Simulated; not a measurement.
Reactions of `O[SiH2][SiH3]`.

Isolated molecules relaxed with PBE0-D4/def2-TZVP; ΔE leaves out vibrations. CCSD(T)/CBS is the MP2 limit (def2-TZVPP, def2-QZVPP) plus CCSD(T) − MP2 in def2-TZVPP, frozen cores. This one scheme is used for every species, atoms too. Double bonds are as drawn, so ΔE can hold a change between cis and trans. Functionals use def2-TZVPP. No spin–orbit coupling; open shells (•) take unrestricted orbitals. Spin–orbit coupling would lower the free atoms: a little for Cl. Bonds to Br, Ga, Ge are less sure, by a few kJ/mol each and by 10 to 20 or more in all where they break to atoms, as the def2 sets lack core-valence functions. Scalar relativity is left out up to krypton. Each species was taken in one conformer, which may not be the lowest.

| reaction | PBE-D4 (kJ/mol) | PBE0-D4 (kJ/mol) | ωB97M-V (kJ/mol) |
| --- | --- | --- | --- |
| `O[SiH2][SiH3]` + `N=CF` → `O[SiH2]/N=C/F` + SiH₄ | -56 | -61 | -78 |
| `O[SiH2][SiH3]` + H₂O → `O[SiH2]O` + SiH₄ | -99 | -105 | -127 |
| `O[SiH2][SiH3]` + `O[SiH](O)Br` → `O[SiH](Br)O[SiH3]` + silanol | -81 | -91 | -112 |
| `O[SiH2][SiH3]` + H₂S → `[SiH3][SiH2]S` + H₂O | 13 | 13 | 24 |
| `O[SiH2][SiH3]` + `BNC` → `BN(C)[SiH2][SiH3]` + H₂O | 43 | 42 | 44 |
| `O[SiH2][SiH3]` + Cl• → `O[SiH2][SiH2]`• + HCl | -77 | -68 | -57 |
| `O[SiH2][SiH3]` + `[NH2][GaH][OH]` → `[NH2][GaH][O][SiH3]` + silanol | -83 | -94 | -113 |
| `O[SiH2][SiH3]` + `O[SiH](O)O` → `O[SiH2]O[SiH](O)O` + SiH₄ | -115 | -125 | -145 |
| `O[SiH2][SiH3]` + `N=[C]1[CH2][GeH2]1` → `[SiH3]/N=[C]1/[CH2][GeH2]1` + silanol | -42 | -45 | -58 |
| `O[SiH2][SiH3]` + `CS[Si]O` → `CS[Si]O[SiH3]` + silanol | -71 | -79 | -99 |

Question: Give the CCSD(T)/CBS values in the same order. (An estimate is asked.)

Answer: The calculation gave: -74, -119, -111, 19, 38, -58, -111, -142, -58, -98 kJ/mol.

Largest T1 diagnostic: 0.014, for `O[SiH2][SiH2]`•.

Wall-clock times of runs on species here (2 to 15 atoms): PBE-D4/def2-TZVPP single point (23 runs), 0.2 to 16 s each on 2 to 4 threads, plus one NVIDIA H100 GPU for one of the runs; PBE0-D4/def2-TZVP vibrational analysis (20 runs), 0.8 s to 4.5 min each on 2 to 4 threads. They ran on various AMD EPYC, Arm Neoverse and Intel Xeon processors (where recorded). Some hosts and some GPUs were shared with other jobs. The program was a development build.
